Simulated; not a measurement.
Ionisation ladder of tungsten, from W42+ to W54+. Each ion is in the ground configuration listed by NIST, and IE = E(next ion) - E(this ion). Calculated with a radial shooting solver on a logarithmic mesh with Libxc functionals: scalar-relativistic Kohn-Sham, BLYP, spin-polarised, spherical densities, finite nucleus; open shells are filled with parallel spins first (spin-orbit coupling, left out, can overturn this in heavy ions); Fermi nuclear charge, rms radius 5.3658 fm.

species      configuration  E (hartree)  IE, Delta-SCF (eV)  -e(HOMO) (eV)     HOMO  <r> HOMO (bohr)  IE, NIST (eV)       kind  error (eV)
W42+     [Ar] 3d10 4s2 4p2  -14986.8557              2087.1         2060.9    4p up            0.406           2149  semi-emp.       -62.0
W43+     [Ar] 3d10 4s2 4p1  -14910.1560              2141.1         2115.3    4p up            0.404           2210  semi-emp.       -68.9
W44+         [Ar] 3d10 4s2  -14831.4720              2363.8         2338.2       4s            0.393           2355  semi-emp.        +9.3
W45+         [Ar] 3d10 4s1  -14744.6031              2425.9         2399.6    4s up            0.391         2414.1  semi-emp.       +11.8
W46+             [Ar] 3d10  -14655.4542              4079.1         4018.2       3d            0.177           4057       exp.       +22.1
W47+              [Ar] 3d9  -14505.5515              4205.5         4144.2  3d down            0.175           4180  semi-emp.       +25.5
W48+              [Ar] 3d8  -14351.0009              4333.0         4271.2  3d down            0.174           4309  semi-emp.       +24.0
W49+              [Ar] 3d7  -14191.7648              4461.4         4399.2  3d down            0.173           4446  semi-emp.       +15.4
W50+              [Ar] 3d6  -14027.8108              4590.5         4528.0  3d down            0.171           4578  semi-emp.       +12.5
W51+              [Ar] 3d5  -13859.1131              4757.6         4692.8    3d up            0.170           4709  semi-emp.       +48.6
W52+              [Ar] 3d4  -13684.2739              4892.2         4826.9    3d up            0.168           4927  semi-emp.       -34.8
W53+              [Ar] 3d3  -13504.4895              5027.7         4962.0    3d up            0.167           5063  semi-emp.       -35.3
W54+              [Ar] 3d2  -13319.7245              5164.1         5097.9    3d up            0.166           5209  semi-emp.       -44.9

Reference values: NIST Atomic Spectra Database (exp. = measured, semi-emp. = semi-empirical, theory = theoretical value adopted there). Errors are taken from the NIST values before rounding. The ionisation energy per charge of the ion left behind rises most, in proportion, at W46+ ([Ar] 3d10), from 52.736 to 86.789 eV. Against the entries that are not theoretical the mean signed error is -0.3 % and the largest -3.1 %. Open shells are spherical and high-spin; term and fine-structure splittings are not resolved. Spin-orbit splitting is averaged out at the scalar-relativistic level.

Timing: 14 timed runs behind this took 0.16 to 5.4 s of wall time each (median 0.18 s), on one thread (processor not recorded).
